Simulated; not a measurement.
All-electron atom: the manganese ion Mn5+ in [Ne] 3s1 3p6 3d2 4d1 (not the ground configuration).

All-electron calculation, Dirac Kohn-Sham, LDA (Slater exchange, Perdew-Wang correlation), spin-unpolarised, spherical densities, point nucleus; open shells fill j = l - 1/2 first. Program: a radial shooting solver on a logarithmic mesh with Libxc functionals.

Energy parts (hartree):
| part | energy |
|---|---|
| total | -1144.59822 |
| kinetic | 1158.94601 |
| electron-nucleus | -2667.13137 |
| Hartree | 410.09333 |
| exchange-correlation | -46.50620 |

Orbitals (lengths in bohr, moments of r in powers of bohr; r(90%) holds 90 % of the orbital's charge):
| orbital | occ. | eigenvalue (hartree) | r(90%) | <r^2> | <r^4> | <r> | small-component weight |
|---|---|---|---|---|---|---|---|
| 1s1/2 | 2 | -239.4835 | 0.109 | 0.005005 | 0.00006440 | 0.06101 | 8.04e-03 |
| 2s1/2 | 2 | -31.05793 | 0.434 | 0.09240 | 0.01491 | 0.2797 | 1.46e-03 |
| 2p1/2 | 2 | -27.18452 | 0.403 | 0.07399 | 0.01117 | 0.2451 | 1.44e-03 |
| 2p3/2 | 4 | -26.80174 | 0.407 | 0.07564 | 0.01163 | 0.2481 | 1.43e-03 |
| 3s1/2 | 1 | -6.51617 | 1.20 | 0.7524 | 0.8794 | 0.8105 | 3.53e-04 |
| 3p1/2 | 2 | -5.37491 | 1.26 | 0.8012 | 1.049 | 0.8300 | 3.24e-04 |
| 3p3/2 | 4 | -5.31951 | 1.27 | 0.8141 | 1.082 | 0.8368 | 3.20e-04 |
| 3d3/2 | 2 | -3.48641 | 1.39 | 0.9003 | 1.555 | 0.8649 | 2.50e-04 |
| 3d5/2 | 0 | -3.47910 | 1.39 | 0.9041 | 1.568 | 0.8669 | 2.49e-04 |
| 4d3/2 | 1 | -1.40931 | 3.55 | 6.743 | 67.12 | 2.432 | 6.61e-05 |
| 4d5/2 | 0 | -1.40786 | 3.56 | 6.758 | 67.41 | 2.435 | 6.59e-05 |

The highest occupied level is 4d3/2 at -38.349 eV. The configuration is held as typed, so some empty levels lie below it. Summed over all electrons, <r^2> = 14.80 bohr^2, which gives a Langevin (diamagnetic) susceptibility term of -11.7 x 10^-6 cm^3/mol.

Run time: the calculation behind this took 0.12 s (wall time) on one thread (processor not recorded).
